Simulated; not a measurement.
Molecular dynamics of Li

input.yaml

```yaml
crystal:
  lattice:
    - [7.094447, 0.0, 0.0]
    - [0.0, 7.094447, 0.0]
    - [0.0, 0.0, 7.094447]
  atoms:
    - { symbol: Li, position: [0.0, 0.0, 0.0] }
    - { symbol: Li, position: [0.5, 0.0, 0.0] }
    - { symbol: Li, position: [0.0, 0.5, 0.0] }
    - { symbol: Li, position: [0.0, 0.0, 0.5] }
    - { symbol: Li, position: [0.25, 0.25, 0.25] }
    - { symbol: Li, position: [0.5, 0.5, 0.0] }
    - { symbol: Li, position: [0.5, 0.0, 0.5] }
    - { symbol: Li, position: [0.75, 0.25, 0.25] }
    - { symbol: Li, position: [0.0, 0.5, 0.5] }
    - { symbol: Li, position: [0.25, 0.75, 0.25] }
    - { symbol: Li, position: [0.25, 0.25, 0.75] }
    - { symbol: Li, position: [0.5, 0.5, 0.5] }
    - { symbol: Li, position: [0.75, 0.75, 0.25] }
    - { symbol: Li, position: [0.75, 0.25, 0.75] }
    - { symbol: Li, position: [0.25, 0.75, 0.75] }
    - { symbol: Li, position: [0.75, 0.75, 0.75] }
basis:
  ecutwfc: 420.0
kpoints:
  mp_grid: { grid: [2, 2, 2] }
hamiltonian:
  xc: lda
scf:
  occupations: { method: fermi_dirac, width: 0.11 }
  lower_state_search: "off"
md:
  timestep: 1
  n_steps: 230
  ensemble: nvt_langevin
  temperature: 300.0
  initial_velocities: maxwell_boltzmann
  seed: 484212
  friction: 0.02
  temperature_schedule: [{ n_steps: 230, end_temperature: 1300.0 }]
```

Command:

```bash
$ dft run input.yaml --threads 1 --pin off --max-ram 3072MiB --backend cpu --events-out ev --progress --plain --runs-dir out
```

It starts from a structure without forces on its atoms.

Output, in part (step lines):

```
md step     0: t =     0.00 fs  T =   281.2 K (target 300.0 K)  F+E_penalty+E_count = -3225.75466001 eV  E_kin = 0.581670 eV  (7 SCF iters)
md step     1: t =     1.00 fs  T =   276.2 K (target 302.2 K)  F+E_penalty+E_count = -3225.75392205 eV  E_kin = 0.571270 eV  (7 SCF iters)
md step     2: t =     2.00 fs  T =   283.0 K (target 306.5 K)  F+E_penalty+E_count = -3225.75171009 eV  E_kin = 0.585243 eV  (7 SCF iters)
md step     3: t =     3.00 fs  T =   276.4 K (target 310.9 K)  F+E_penalty+E_count = -3225.74795499 eV  E_kin = 0.571543 eV  (6 SCF iters)
md step     4: t =     4.00 fs  T =   276.4 K (target 315.2 K)  F+E_penalty+E_count = -3225.74270698 eV  E_kin = 0.571604 eV  (6 SCF iters)
md step     5: t =     5.00 fs  T =   295.0 K (target 319.6 K)  F+E_penalty+E_count = -3225.73582347 eV  E_kin = 0.610195 eV  (4 SCF iters)
md step     6: t =     6.00 fs  T =   248.8 K (target 323.9 K)  F+E_penalty+E_count = -3225.72759227 eV  E_kin = 0.514606 eV  (4 SCF iters)
md step     7: t =     7.00 fs  T =   243.0 K (target 328.3 K)  F+E_penalty+E_count = -3225.71860497 eV  E_kin = 0.502615 eV  (4 SCF iters)
[... lines left out ...]
md step   229: t =   229.00 fs  T =  1043.9 K (target 1293.5 K)  F+E_penalty+E_count = -3223.64970625 eV  E_kin = 2.158985 eV  (5 SCF iters)
md step   230: t =   230.00 fs  T =  1163.2 K (target 1297.8 K)  F+E_penalty+E_count = -3223.64704770 eV  E_kin = 2.405593 eV  (6 SCF iters)
```

The steps, from the saved trajectory:

```csv
time (fs),T (K),potential energy less start (eV)
0.0,281,0.000
7.0,243,0.036
14.0,262,0.137
21.0,206,0.264
28.0,135,0.353
35.0,190,0.413
42.0,265,0.391
49.0,395,0.375
56.0,320,0.397
63.0,326,0.456
70.0,261,0.537
77.0,310,0.533
84.0,358,0.540
91.0,460,0.584
98.0,486,0.703
105.0,395,0.856
112.0,449,0.891
119.0,682,0.899
126.0,699,0.883
133.0,745,0.921
140.0,763,1.062
147.0,642,1.205
154.0,630,1.394
161.0,560,1.620
168.0,616,1.747
175.0,691,1.675
182.0,799,1.600
189.0,1085,1.453
196.0,1223,1.502
203.0,1131,1.667
210.0,1056,1.825
217.0,988,1.980
224.0,973,2.100
```

The run went to its last step. The schedule's set-point averaged 1050 K over the second half and the system 839 K, so it lags behind the ramp. A run of 0.23 ps of so small a system gives no equilibrium averages. Limits of this set-up: coarse k mesh.

Mean squared displacements from the first frame to the last, about the centre of mass: Li 0.45 Å².

Last frame:

```xyz
16
Lattice="7.0944 0.0000 0.0000 0.0000 7.0944 0.0000 0.0000 0.0000 7.0944" Properties=species:S:1:pos:R:3
Li 0.202 0.730 0.369
Li 3.171 0.343 -0.063
Li 0.036 3.434 -0.670
Li -0.932 -0.167 3.284
Li 1.644 1.781 2.456
Li 3.403 3.281 -0.049
Li 3.565 -0.105 4.495
Li 4.718 1.781 1.228
Li -0.455 3.366 2.910
Li 1.743 5.559 1.493
Li 1.822 2.062 5.165
Li 3.183 4.285 2.960
Li 5.222 5.335 1.186
Li 5.361 1.844 5.012
Li 1.538 5.676 5.243
Li 4.379 4.549 5.077
```

Run time: 28 min on 1 thread of AMD EPYC (Zen 3) (shared host), peak memory 0.58 GiB.
